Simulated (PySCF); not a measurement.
# Ionisation energy of Fr⁵¹⁺ by level of theory

Fr⁵¹⁺ [Kr] → Fr⁵²⁺ [Ar] 3d10 4s2 4p5 [4p1/2^2 4p3/2^3, M_J = 3/2], as a difference of total energies. Computed with PySCF 2.14 in an even-tempered Gaussian basis (16 s from 7.7 bohr⁻², ratio 2.8; 14 p from 10 bohr⁻², ratio 2.8; 8 d from 18 bohr⁻², ratio 2.8; 4 f from 46 bohr⁻², ratio 3), with the two-component X2C-1e Hamiltonian. Correlated levels: [Ne] frozen; the 78 highest virtual spinors dropped. "Screened" scales the spin-orbit matrix elements by Boettger's factors to mimic the two-electron term; Breit and QED terms are absent.

```tsv
method	ionisation energy (eV)
GHF (spin-free)	3104.0
GMP2 (spin-free)	3105.3
GHF (screened spin-orbit)	3041.2
GMP2 (screened spin-orbit)	3042.6
```

Breit and QED terms and the two-electron picture change are absent.

The spin-free rows lack the spin-orbit shift.

For comparison: 3049 ± 4 eV (theoretical estimate listed by NIST; NIST Atomic Spectra Database, ionization energies).
